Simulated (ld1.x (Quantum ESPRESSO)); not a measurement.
# neptunium (Np): one change to an RRKJ potential, before and after

* Element: neptunium (Np)
* Generator: ld1.x (Quantum ESPRESSO) 7.5
* Type: norm-conserving RRKJ (Kleinman–Bylander form)
* Functional: PBE
* Relativity: scalar-relativistic
* Frozen core: [Xe] 4f14 5d10
* Valence charge: 15
* Reference configuration: 5f4 6s2 6p6 6d1 7s1 7p0 (charge +1)
* Partial waves: 6p (bound): rc 2.95 bohr; 6d (bound): rc 3.50 bohr; 5f (bound): rc 1.85 bohr; 6s (bound): rc 1.45 bohr
* Local potential: the s channel
* Core correction: none

Occupied shells without a wave of their own: 7s. They enter only through the test configuration that unscreens the potential.

All-electron outer shells of the reference configuration (PBE, scalar-relativistic, ld1.x):

```json
{"shell": "5p", "level (eV)": "-223.52", "outermost node (bohr)": "0.40", "outermost maximum (bohr)": "0.69"}
{"shell": "5d", "level (eV)": "-110.81", "outermost node (bohr)": "0.42", "outermost maximum (bohr)": "0.78"}
{"shell": "6s", "level (eV)": "-56.13", "outermost node (bohr)": "0.76", "outermost maximum (bohr)": "1.32"}
{"shell": "6p", "level (eV)": "-30.17", "outermost node (bohr)": "0.87", "outermost maximum (bohr)": "1.58"}
{"shell": "5f", "level (eV)": "-10.42", "outermost node (bohr)": "0.43", "outermost maximum (bohr)": "1.02"}
{"shell": "7s", "level (eV)": "-9.45", "outermost node (bohr)": "1.70", "outermost maximum (bohr)": "3.25"}
{"shell": "6d", "level (eV)": "-7.90", "outermost node (bohr)": "1.05", "outermost maximum (bohr)": "2.29"}
{"shell": "7p", "level (eV)": "-5.38", "outermost node (bohr)": "2.14", "outermost maximum (bohr)": "4.39"}
```

Change: wave 6p (bound): rc 2.95 bohr becomes 6p (bound): rc 2.46 bohr.

Cutoffs: the cutoffs (Ry, on a coarse ladder) from which the occupation-weighted sum of valence levels, in a spherical-Bessel basis at the reference potential, stays within 10 and 1 mRy of its value at 400 Ry; they do not see the model core or the augmentation charge, which bear on the density cutoff. Errors are all-electron minus pseudo energies relative to the spin-unpolarised reference configuration.

Q: Predict the effect on cutoff, ghosts and configuration errors.

A: The potential gets neither clearly harder nor softer (70 Ry and 100 Ry → 70 Ry and 100 Ry); the f channel sets the loose cutoff, while the largest relative change is in p, which becomes harder; of the 7 tests that both files solve, the error grows in 0 and shrinks in 2 by more than 15 % and 0.3 meV (median size 128.5 → 116.0 meV); neither file shows a bound ghost.

```tsv
quantity	base	changed
cutoff, loose	70 Ry	70 Ry
cutoff, tight	100 Ry	100 Ry
loose cutoff by channel (10 mRy a level)	p 10 Ry, d 8 Ry, f 55 Ry, s 50 Ry	p 18 Ry, d 8 Ry, f 55 Ry, s 50 Ry
bound ghosts	none	none
largest miss of a reference level, eV	0.09	0.09
error for 5f4 6s2 6p6 6d1 7s2 7p0, meV [ΔE -6.82 eV]	+70	+70
error for 5f4 6s2 6p6 6d1 7s0 7p0, meV [ΔE 12.25 eV]	-116	-116
error for 5f4 6s2 6p6 6d0 7s0 7p0, meV [ΔE 30.60 eV]	-146	-148
error for 5f3 6s2 6p6 6d2 7s2 7p0, meV [ΔE -3.57 eV]	+225	+199
error for 5f4 6s2 6p6 6d1 7s0 7p2, meV [ΔE -0.06 eV]	+72	-11
error for 5f3 6s2 6p6 6d1 7s2 7p0, meV [ΔE 2.78 eV]	+295	+259
error for 5f3 6s2 6p6 6d2 7s1 7p0, meV [ΔE 3.71 eV]	+129	+101
s: phases at 3.80 bohr within 0.05 rad from the reference energy up to (Ry; the scan ends near 5)	n/a	n/a
p: phases at 3.80 bohr within 0.05 rad from the reference energy up to (Ry; the scan ends near 5)	-0.5	-0.3
d: phases at 3.80 bohr within 0.05 rad from the reference energy up to (Ry; the scan ends near 5)	1.1	1.1
f: phases at 3.80 bohr within 0.05 rad from the reference energy up to (Ry; the scan ends near 5)	0.6	0.6
```

Base: The 7s level has no wave, so the channel is fitted at the deeper level alone: the likely source of the large errors. Changed file: The 7s level has no wave, so the channel is fitted at the deeper level alone: the likely source of the large errors.

Timing: of two timed runs behind this, the shorter needed 2 s of wall time and the longer 2.1 s, on one thread (processor not recorded).
